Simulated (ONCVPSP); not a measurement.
**U: one change to an ONCV potential, before and after**

```
Element                 : U
Generator               : ONCVPSP 4.0.1
Type                    : optimised norm-conserving Vanderbilt (ONCV)
Functional              : PBE
Relativity              : fully relativistic
Frozen core             : [Xe] 4f14 5d10
Valence charge          : 14
Reference configuration : 5f3 6s2 6p6 6d1 7s2
Partial waves           : 6s+7s: rc 2.70 bohr, ncon 5, nbas 8, qcut 5.1 1/bohr, 2 projectors; 6p: rc 1.85 bohr, ncon 4, nbas 8, qcut 5.3 1/bohr, 1 projector; 6d: rc 4.00 bohr, ncon 4, nbas 9, qcut 4.3 1/bohr, 2 projectors, debl 0.8 Ha; 5f: rc 1.15 bohr, ncon 4, nbas 7, qcut 8.7 1/bohr, 2 projectors, debl 1.2 Ha
Local potential         : polynomial inside 0.85 bohr (lpopt 4, dvloc0 0 Ha)
Core correction         : polynomial model core, fcfact 0.25
```

Open shells are filled in proportion to 2j + 1.

All-electron outer shells of the reference configuration (PBE, scalar-relativistic, ld1.x):

| shell | level (eV) | outermost node (bohr) | outermost maximum (bohr) |
| --- | --- | --- | --- |
| 5d | -98.98 | 0.43 | 0.80 |
| 6s | -47.86 | 0.78 | 1.35 |
| 6p | -23.24 | 0.89 | 1.61 |
| 7s | -4.23 | 1.75 | 3.50 |
| 5f | -3.34 | 0.44 | 1.05 |
| 6d | -2.33 | 1.07 | 2.41 |

Change: core correction none.

Cutoffs: the cutoffs (Ha) at which the residual kinetic energy of the hardest occupied pseudo-wave falls to 1 and 0.1 mHa per electron; they do not see the model core or the augmentation charge, which bear on the density cutoff. Errors are all-electron minus pseudo energies relative to the spin-unpolarised reference configuration.

Question: How do hardness, ghosts and transferability respond?

Answer: The potential gets neither clearly harder nor softer (135 Ha and 158 Ha → 135 Ha and 158 Ha); both files keep a bound ghost (d, f, p, s); of the 3 tests that both files solve, the error grows in 0 and shrinks in 2 by more than 15 % and 0.3 meV (median size 3.3 → 1.2 meV).

| quantity | base | changed |
| --- | --- | --- |
| cutoff, loose | 135 Ha | 135 Ha |
| cutoff, tight | 158 Ha | 158 Ha |
| bound ghosts | s, p3/2, d5/2, f7/2, p1/2, d3/2 | s, p3/2, d5/2, f7/2, p1/2, d3/2 |
| GHOST(+) flags under 300 eV | f5/2 at 78.7 eV | f5/2 at 78.7 eV |
| tests with a reliable result | 3 of 4 | 3 of 4 |
| error for 5f3 6s2 6p6 6d1 7s1, meV [ΔE 6.72 eV] | -0.5 | -0.2 |
| error for 5f3 6s2 6p6 6d1 7s0, meV [ΔE 18.76 eV] | -3.3 | -1.2 |
| error for 5f3 6s2 6p6 6d0 7s2, meV [ΔE 5.40 eV] | -6.3 | -5.0 |
| s: phases at 2.74 bohr within 0.05 rad from the reference energy up to (Ha; the scan ends near 5) | 2.8 | 2.8 |
| p3/2: phases at 1.88 bohr within 0.05 rad from the reference energy up to (Ha; the scan ends near 5) | 1.8 | 1.8 |
| p1/2: phases at 1.88 bohr within 0.05 rad from the reference energy up to (Ha; the scan ends near 5) | 1.7 | 1.7 |
| d5/2: phases at 4.07 bohr within 0.05 rad from the reference energy up to (Ha; the scan ends near 5) | 2.3 | 2.3 |
| d3/2: phases at 4.07 bohr within 0.05 rad from the reference energy up to (Ha; the scan ends near 5) | 4.6 | 4.6 |
| f7/2: phases at 1.16 bohr within 0.05 rad from the reference energy up to (Ha; the scan ends near 5) | to the end of the scan | to the end of the scan |
| f5/2: phases at 1.16 bohr within 0.05 rad from the reference energy up to (Ha; the scan ends near 5) | 2.7 | 2.7 |

 A true bound ghost makes a file unfit for plane-wave use even where its test errors are small: the radial tests pick states by their node count and pass the ghost by.

The phases are scanned on a grid, which can step over a narrow ghost, so a range of agreement may be shorter than given.

Run times: of two timed runs behind this, the shorter needed 11 s of wall time and the longer 12 s, on one thread (processor not recorded).
